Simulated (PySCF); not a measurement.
Computed with PBE-D3(BJ)/def2-TZVP // B3LYP-D3(BJ)/def2-TZVP (PySCF 2.14.0). All species are isolated molecules in the gas phase. One relaxed conformer stands for a flexible species; it need not be the lowest. Excitations are Tamm–Dancoff values on a coarser integration grid. The basis has no diffuse functions, so Rydberg states are missing or too high.

Reference species (SMILES): `[SiH2]=CN=[SiH2]` (Si–C–N–Si torsion 180°) (neutral, multiplicity 1).

| Property | Result |
|---|---|
| HOMO | -4.79 eV |
| T1 excitation (TDA) | 1.30 eV |
| LUMO | -2.89 eV |

Changed species: `N(=[SiH2])[SiH]=C` (C–Si–N–Si torsion 32°).

Task: What does the change do to the HOMO, T1 excitation (TDA) and LUMO?

Result: the HOMO decreases by 0.08 eV, to -4.87 eV; the T1 excitation (TDA) goes up by 0.11 eV, to 1.41 eV; the LUMO decreases by 0.29 eV, to -3.18 eV.
